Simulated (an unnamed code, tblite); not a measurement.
Cost and result up the ladder for Ti(NEt2)(OMe)3 (C₇H₁₉NO₃Ti) (31 atoms). Charge 0, multiplicity 1. Geometry: r2SCAN-D4/def2-SVP.

```xyz
31

Ti    0.1828   -0.7435   -0.2808
N    -0.3987    0.8537    0.5629
C    -1.2341    0.6606    1.7435
C    -0.4804    0.8120    3.0636
C    -0.1373    2.2422    0.2373
C     0.6635    2.4209   -1.0429
H    -1.6778   -0.3505    1.7059
H    -2.0868    1.3708    1.7060
H     0.3184    0.0561    3.1227
H    -0.0208    1.8084    3.1597
H    -1.1569    0.6701    3.9220
H    -1.1073    2.7775    0.1407
H     0.3971    2.7483    1.0696
H     1.6668    1.9804   -0.9468
H     0.1594    1.9302   -1.8935
H     0.7716    3.4901   -1.2821
O    -1.0292   -1.1518   -1.5543
C    -2.2626   -0.7686   -2.0713
H    -2.1944   -0.6031   -3.1631
H    -2.6270    0.1687   -1.6065
H    -3.0240   -1.5533   -1.9010
O     0.2337   -2.0209    0.9897
C     0.7771   -3.2176    1.4421
H     0.2042   -4.0854    1.0637
H     0.7524   -3.2565    2.5473
H     1.8303   -3.3382    1.1236
O     1.7510   -0.5524   -1.1358
C     2.3109   -0.5829   -2.4113
H     1.5788   -0.9349   -3.1632
H     3.1866   -1.2568   -2.4371
H     2.6528    0.4261   -2.7106
```

The unnamed code on 4 threads of Arm Neoverse V1 on a shared host; xTB runs through tblite. Times are rough, summed over both states, and most runs start from the orbitals of an earlier one. PBE0-D4/def2-SVP serves as the yardstick here, not as an exact answer. The other state is a triplet.

The xTB rows come from tblite.

xTB has no spin-polarisation term.

```tsv
level	functions	wall time
GFN2-xTB	72	-
GFN1-xTB	91	-
PBE-D4/def2-SVP	280	53 s
PBE0-D4/def2-SVP	280	1.7 min
```

Estimate what each level gives for the vertical triplet (eV).


| level | vertical triplet (eV) | difference from PBE0-D4/def2-SVP (eV) |
| --- | --- | --- |
| GFN2-xTB | 3.69 | 0.17 |
| GFN1-xTB | 2.91 | -0.62 |
| PBE-D4/def2-SVP | 3.84 | 0.31 |
| PBE0-D4/def2-SVP | 3.53 | 0.00 |
